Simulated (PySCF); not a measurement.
Work out the structure from these simulated measurements.

Formula: C2H6Cl2GeO2.

| Item | Value |
| --- | --- |
| 13C NMR | chemical shifts (computed TMS as zero) by class: 54.1 (2 C) ppm [GIAO B3LYP/pcSseg-1 (pcSseg-2 on Ge)] |
| NMR, other nuclei | isotropic shieldings of nuclei other than C and H, by class: 251 (2 O), 851 (2 Cl), 1271 (1 Ge) ppm [GIAO B3LYP/pcSseg-1 (pcSseg-2 on Ge)] |
| Polarisability | 86.5 au [wB97X-D/def2-SVPD] |
| Rotational structure | rotational constants A, B, C: 1.399, 1.135, 1.005 GHz [PBE0-D3(BJ)/def2-SVP] |
| Triplet | lowest triplet excitation (Tamm–Dancoff): 6.14 eV [TDA wB97X-D/def2-SVPD] |
| 1H NMR | chemical shifts (computed TMS as zero) by class: 3.78 (6 H) ppm [GIAO B3LYP/pcSseg-1 (pcSseg-2 on Ge)] |
| XPS | Cl2p3/2 206.0 (×2), C1s 292.7 (×2), O1s 538.5 (×2), Cl1s 2828.6 (×2) eV [ΔSCF SCAN, pcX-2 on the ionised atom, pcseg-1 elsewhere, spin-free X2C, 2p3/2 from a spin–orbit splitting computed afterwards within the 2p shell] |

Gas-phase values; electronic properties from PySCF, density fitting. Levels stand in brackets. Geometry: PBE0-D3(BJ)/def2-SVP, one conformer, isolated molecule. Relativistic effects, spin–orbit coupling among them, are left out (core-ionisation runs apart) although an element past zinc is present. NMR classes are plain means over equivalent atoms (diastereotopic ones count apart unless rotation or inversion swaps them), as if these changed places fast.

Question: What is the compound? Reason from the data.

Answer: 2 carbons fall into 1 class: carbon bonded to O and 3 H (54.1 ppm, 2 C). All hydrogens form one class (3.78 ppm): hydrogen on carbon. The other shieldings belong to: 251 ppm, oxygen bonded to C and Ge; 851 ppm, chlorine bonded to Ge; 1271 ppm, germanium bonded to 2 Cl and 2 O. The core levels belong to: Cl2p3/2 206.0 eV, chlorine bonded to Ge; C1s 292.7 eV, carbon bonded to O and 3 H; O1s 538.5 eV, oxygen bonded to C and Ge; Cl1s 2828.6 eV, chlorine bonded to Ge. One atom of each topological class was ionised and stands for its class. No core level of Ge was computed. By its constants the optimised geometry is an asymmetric top. Structure: Ge(OMe)2Cl2, `C[O][Ge]([Cl])([Cl])[O]C`. The assignments are read from this structure; whether some other isomer fits the data as well wasn't checked.

Cost: 4 timed runs behind this (inputs of 13 atoms) took 1.9 to 8.5 min of wall time each, on one thread of Intel Xeon at 2.5 GHz. Among them: B3LYP/pcSseg-1 Ge:pcSseg-2 NMR shielding, 1.9 min; TDDFT wB97X-D/def2-SVPD, 4.3 min; PBE0-D3(BJ)/def2-SVP geometry optimisation, 8.5 min. This isn't a like-for-like benchmark. The hosts were shared, so the times are rough.
